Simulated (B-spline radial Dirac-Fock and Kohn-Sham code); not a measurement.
Model: Dirac-Fock densities. Program: a radial finite-basis atomic code.

Question: This computed X-ray form factor belongs to an atom or ion in its tabulated ground configuration. Which?

```
sin θ/λ (Å⁻¹)      f₀
         0.15  73.817
         0.25  70.244
         0.45  60.272
          0.8  43.555
            1  36.874
          1.6  23.942
          1.8  20.975
            3  12.748
          3.5  11.017
```

Answer: Am¹⁹⁺, with 76 electrons in [Xe] 4f14 5d8. f₀ tends to the number of electrons as s goes to zero, which the first rows give only roughly, and the rate of fall reflects the nuclear charge, 95.

Question: This computed X-ray form factor belongs to an atom or ion in its tabulated ground configuration. Which?

```
sin θ/λ (Å⁻¹)      f₀
         0.15  28.855
          0.2  28.744
          0.3  28.429
          0.8  25.325
          1.6  17.993
          2.5  11.118
            3   8.637
            4   5.970
            5   4.819
```

Answer: Os⁴⁷⁺, with 29 electrons in [Ar] 3d10 4s1. f₀ tends to the number of electrons as s goes to zero, which the first rows give only roughly, and the rate of fall reflects the nuclear charge, 76.

Question: This computed X-ray form factor belongs to an atom or ion in its tabulated ground configuration. Which?

| sin θ/λ (Å⁻¹) | f₀ |
| --- | --- |
| 0.07 | 3.000 |
| 0.11 | 2.999 |
| 0.13 | 2.999 |
| 0.36 | 2.992 |
| 0.73 | 2.966 |
| 1.04 | 2.933 |
| 1.49 | 2.865 |
| 2.12 | 2.742 |
| 2.52 | 2.651 |

Answer: Tm⁶⁶⁺, with 3 electrons in [He] 2s1. f₀ tends to the number of electrons as s goes to zero, which the first rows give only roughly, and the rate of fall reflects the nuclear charge, 69.

Question: This computed X-ray form factor belongs to an atom or ion in its tabulated ground configuration. Which?

| sin θ/λ (Å⁻¹) | f₀ |
| --- | --- |
| 0.1 | 41.901 |
| 0.15 | 41.777 |
| 0.3 | 41.119 |
| 0.6 | 38.652 |
| 0.7 | 37.553 |
| 0.8 | 36.351 |
| 1.1 | 32.360 |
| 1.2 | 30.976 |
| 1.4 | 28.249 |

Answer: Db⁶³⁺, with 42 electrons in [Kr] 4d6. f₀ tends to the number of electrons as s goes to zero, which the first rows give only roughly, and the rate of fall reflects the nuclear charge, 105.
